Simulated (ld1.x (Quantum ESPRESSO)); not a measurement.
Co (Z = 27): excitation energies, all-electron against TM semilocal

| Item | Value |
| --- | --- |
| Element | Co |
| Generator | ld1.x (Quantum ESPRESSO) 7.5 |
| Type | norm-conserving Troullier–Martins (semilocal form) |
| Functional | PBE |
| Relativity | scalar-relativistic |
| Frozen core | [Ne] |
| Valence charge | 17 |
| Reference configuration | 3s2 3p6 3d7 4s2 4p0 |
| Partial waves | 3s (bound): rc 1.05 bohr; 3d (bound): rc 0.95 bohr; 3p (bound): rc 0.75 bohr |
| Local potential | the p channel |
| Core correction | Bessel-smoothed model core inside 0.50 bohr |

Occupied shells without a wave of their own: 4s. They enter only through the test configuration that unscreens the potential, and ld1.x also counts them in the model core charge.

Energies are relative to the spin-unpolarised reference configuration 3s2 3p6 3d7 4s2 4p0; without spin polarisation the order of configurations can differ from experiment.

ld1.x takes every shell without a wave as core, so the model core holds the 4s electrons as well and exchange and correlation see them twice. This cancels in the reference configuration, but the file is broken for other ones, and its errors say nothing about a proper core correction.

```tsv
valence configuration	charge	ΔE all-electron (eV)	error AE − PS (meV)
3s2 3p6 3d7 4s1 4p0	+1	9.030	-606
3s2 3p6 3d7 4s0 4p0	+2	25.816	-1792
3s2 3p6 3d6 4s0 4p0	+3	61.686	-2685
3s2 3p6 3d7 4s0 4p1	+1	14.399	-1099
3s2 3p6 3d7.5 4s1.5 4p0	0	-0.961	-154
3s1 3p6 3d7 4s2 4p0	+1	110.503	-59
3s2 3p6 3d8 4s1 4p0	0	-1.203	-276
```

Levels in the configuration 3s2 3p6 3d6 4s0 4p0:

| level | all-electron (eV) | pseudo (eV) |
| --- | --- | --- |
| 3s | -140.748 | -141.724 |
| 3p | -103.762 | -104.702 |
| 3d | -45.166 | -46.089 |

The potential misses its own reference levels by up to 0.3 eV.

Run time: the run behind this needed 1.4 s of wall time on one thread (processor not recorded).
